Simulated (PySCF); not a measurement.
One formula, C2H10BN, several structures.

PySCF, PBE0/def2-SVPD, density fitting, gas phase; each molecule at its own PBE0-D3(BJ)/def2-SVP geometry, one conformer. Singlet excitations by full TDDFT with frozen cores, triplets by Tamm–Dancoff TDDFT and ionisation energies by ΔSCF, from the lowest of the holes tried. 

Torsions of the conformers computed, which needn't be the lowest (atom-mapped SMILES):
- `[CH3:1][CH2:2][BH2-:3][NH3+:4]`: C1–C2–B3–N4 -62°
- `[CH3:1][BH2-:2][NH2+:3][CH3:4]`: C1–B2–N3–C4 180°
- `[BH3-:1][NH2+:2][CH2:3][CH3:4]`: B1–N2–C3–C4 180°

Reference: `[BH3-][NH+](C)C`, with HOMO energy -7.66 eV, LUMO energy 0.15 eV, lowest singlet excitation 6.70 eV, lowest triplet excitation 6.59 eV, mean polarisability 54.6 au, dipole moment 5.16 D and vertical ionisation energy 10.14 eV.

Changes against it:

| molecule | Δ electronic energy (kcal/mol) | Δ HOMO energy (eV) | Δ LUMO energy (eV) | Δ lowest singlet excitation (eV) | Δ lowest triplet excitation (eV) | Δ mean polarisability (au) | Δ dipole moment (D) | Δ vertical ionisation energy (eV) |
| --- | --- | --- | --- | --- | --- | --- | --- | --- |
| [BH3-][NH2+]CC | -6.6 | +0.03 | -0.16 | -0.17 | -0.17 | +0.9 | +0.48 | +0.03 |
| C[BH-](C)[NH3+] | -23.0 | +0.36 | -0.35 | -0.70 | -0.71 | +1.5 | -0.35 | -0.63 |

Rows whose labels were lost:

| row | Δ electronic energy (kcal/mol) | Δ HOMO energy (eV) | Δ LUMO energy (eV) | Δ lowest singlet excitation (eV) | Δ lowest triplet excitation (eV) | Δ mean polarisability (au) | Δ dipole moment (D) | Δ vertical ionisation energy (eV) |
| --- | --- | --- | --- | --- | --- | --- | --- | --- |
| P | -11.0 | +0.35 | -0.12 | -0.48 | -0.47 | +0.9 | -0.14 | -0.47 |
| Q | -14.5 | +0.28 | -0.35 | -0.64 | -0.63 | +1.1 | -0.31 | -0.64 |

Question: Which row belongs to which of `CC[BH2-][NH3+]` and `C[BH2-][NH2+]C`?

Answer: P = `C[BH2-][NH2+]C` and Q = `CC[BH2-][NH3+]`. P and Q are told apart most clearly by the electronic energy (-11.0 against -14.5 kcal/mol).

Question: Which row has the smallest HOMO–LUMO gap and which the largest, and does the HOMO or the LUMO shift more there?

Answer: Smallest, counted from the reference: `C[BH-](C)[NH3+]`, -0.71 eV (HOMO +0.36, LUMO -0.35), the larger shift being that of neither alone. Largest: `[BH3-][NH2+]CC`, -0.19 eV (HOMO +0.03, LUMO -0.16), the larger shift being that of the LUMO. The gap of the reference itself lies above all of them.

Run times: 5 timed runs behind this (TDDFT PBE0/def2-SVPD; inputs of 14 atoms) took 28 to 62 s of wall time each (median 37 s), on one thread (processor not recorded).
